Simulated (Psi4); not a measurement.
The aim was a calculation of disulfane (H2S2), singlet, geometry from GFN2-xTB with HF/3-21G in Psi4 1.11.

The Psi4 input:
```
memory 2 GB

molecule mol {
0 3
  S    -0.898809    0.026048    0.489599
  S     0.897080    0.078396   -0.487181
  H    -1.521883   -0.854351   -0.305643
  H     1.549552   -0.816755    0.266954
}

set basis 3-21g
set reference uhf

energy('scf')
print_variables()
```

Output, abridged:

```
   => Loading Basis Set <=

    Name: 3-21G
    Role: ORBITAL
    Keyword: BASIS

         ---------------------------------------------------------
                                   SCF
               by Justin Turney, Rob Parrish, Andy Simmonett
                          and Daniel G. A. Smith
                              UHF Reference
         ---------------------------------------------------------

  ==> Geometry <==

    Molecular point group: c1
    Full point group: C1

    Geometry (in Angstrom), charge = 0, multiplicity = 3:

       Center              X                  Y                   Z               Mass
    ------------   -----------------  -----------------  -----------------  -----------------
         S           -0.898393683347     0.000955311214     0.489018089660    31.972071174400
         S            0.897495316653     0.053303311214    -0.487761910340    31.972071174400
         H           -1.521467683347    -0.879443688786    -0.306223910340     1.007825032230
         H            1.549967316653    -0.841847688786     0.266373089660     1.007825032230

  Running in c1 symmetry.

  Rotational constants: A =      4.93926  B =      0.23596  C =      0.23487 [cm^-1]
  Rotational constants: A = 148075.22398  B =   7073.79161  C =   7041.23467 [MHz]
  Nuclear repulsion =   85.565562925912317

  Charge       = 0
  Multiplicity = 3
  Electrons    = 34
  Nalpha       = 18
  Nbeta        = 16

  ==> Algorithm <==

  SCF Algorithm Type is DF.
  DIIS enabled.
  MOM disabled.
  Fractional occupation disabled.
  Guess Type is SAD.
  Energy threshold   = 1.00e-06
  Density threshold  = 1.00e-06
  Integral threshold = 1.00e-12

  ==> Primary Basis <==

  Basis Set: 3-21G
    Blend: 3-21G
    Number of shells: 18
    Number of basis functions: 30
    Number of Cartesian functions: 30
    Spherical Harmonics?: false
    Max angular momentum: 1

   => Loading Basis Set <=

    Name: (3-21G AUX)
    Role: JKFIT
    Keyword: DF_BASIS_SCF

  ==> Integral Setup <==

  SCF_SUBTYPE=INCORE selected. In-core MEM_DF algorithm will be used.
  Using in-core AOs.

  ==> MemDFJK: Density-Fitted J/K Matrices <==

    J tasked:                   Yes
    K tasked:                   Yes
    wK tasked:                   No
    Algorithm:                 Core
    Schwarz Cutoff:           1E-12
    Mask sparsity (%):       2.0000
    Fitting Condition:        1E-10

   => Auxiliary Basis Set <=

  Basis Set: (3-21G AUX)
    Blend: DEF2-UNIVERSAL-JKFIT
[...]
   @DF-UHF iter   9:  -792.07475448605692   -7.16002e-08   1.45839e-06 DIIS
   @DF-UHF iter  10:  -792.07475449420610   -8.14919e-09   3.91908e-07 DIIS
  Energy and wave function converged.

  ==> Post-Iterations <==

   @Spin Contamination Metric:   1.702358988E-02
   @S^2 Expected:                2.000000000E+00
   @S^2 Observed:                2.017023590E+00
   @S   Expected:                1.000000000E+00
   @S   Observed:                1.000000000E+00

    Orbital Energies [Eh]
    ---------------------

    Alpha Occupied:

[...]
    Alpha Virtual:

[...]
    Beta Occupied:

[...]
      16A     -0.325689

    Beta Virtual:

[...]
    Final Occupation by Irrep:
              A
    DOCC [    16 ]
    SOCC [     2 ]
    NA   [    18 ]
    NB   [    16 ]

  @DF-UHF Final Energy:  -792.07475449420610

   => Energetics <=

    Nuclear Repulsion Energy =             85.5655629259123174
    One-Electron Energy =               -1266.0758209249943320
    Two-Electron Energy =                 388.4355035048759532
    Total Energy =                       -792.0747544942062177

  UHF NO Occupations:
  HONO-2 :   16  A 1.9945935
  HONO-1 :   17  A 1.0000000
  HONO-0 :   18  A 1.0000000
  LUNO+0 :   19  A 0.0054065
  LUNO+1 :   20  A 0.0012342
  LUNO+2 :   21  A 0.0009310
  LUNO+3 :   22  A 0.0005235

Computation Completed

Properties will be evaluated at   0.000000,   0.000000,   0.000000 [a0]

Properties computed using the SCF density matrix

 Multipole Moments:

 ------------------------------------------------------------------------------------
     Multipole            Electronic (a.u.)      Nuclear  (a.u.)        Total (a.u.)
 ------------------------------------------------------------------------------------

 L = 1.  Multiply by 2.5417464519 to convert [e a0] to [Debye]
 Dipole X            :         -0.0167869            0.0266938            0.0099069
 Dipole Y            :          1.0143244           -1.6122263           -0.5979019
 Dipole Z            :          0.0234797           -0.0373258           -0.0138460
 Magnitude           :                                                    0.5981442

 ------------------------------------------------------------------------------------

  Variable Map:
  ----------------------------------------------------------------------------
[...]
  Array Variable Map:
  ----------------------------------------------------------------------------
[...]
[...]
```

Question: What went wrong, and how is it mended?

Answer: The multiplicity was typed as 3. The run ends without an error, but with the wrong result: -792.07475 Eh against -792.24150 Eh for the correct input (104.6 kcal/mol). Mend: 0 1.
```diff
 molecule mol {
-0 3
+0 1
 set basis 3-21g
-set reference uhf
+set reference rhf
```
